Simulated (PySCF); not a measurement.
Method: B3LYP-D3(BJ)/def2-TZVP (PySCF 2.14.0). Gas-phase values, no solvent. One relaxed conformer stands for a flexible species; it need not be the lowest. B3LYP has the VWN-RPA correlation part, as in Gaussian. Delta-SCF ions had no search for a lower state. Excitations are Tamm–Dancoff values on a coarser integration grid. The basis has no diffuse functions, so Rydberg states are missing or too high.

Reference species (SMILES): `BBCB` (neutral, multiplicity 1).

| Property | Value |
|---|---|
| vertical ionisation energy (Delta-SCF) | 10.31 eV |
| HOMO | -7.95 eV |
| LUMO | -2.08 eV |
| S1 excitation (TDA) | 4.69 eV |

Changed species: `BC(B)B`.

Problem. Predict the effect on the vertical ionisation energy (Delta-SCF), HOMO, LUMO and S1 excitation (TDA).

Solution. the vertical ionisation energy (Delta-SCF) rises by 1.01 eV, to 11.32 eV; the HOMO drops by 1.10 eV, to -9.05 eV; the LUMO goes up by 0.04 eV, to -2.04 eV; the S1 excitation (TDA) rises by 0.85 eV, to 5.54 eV.
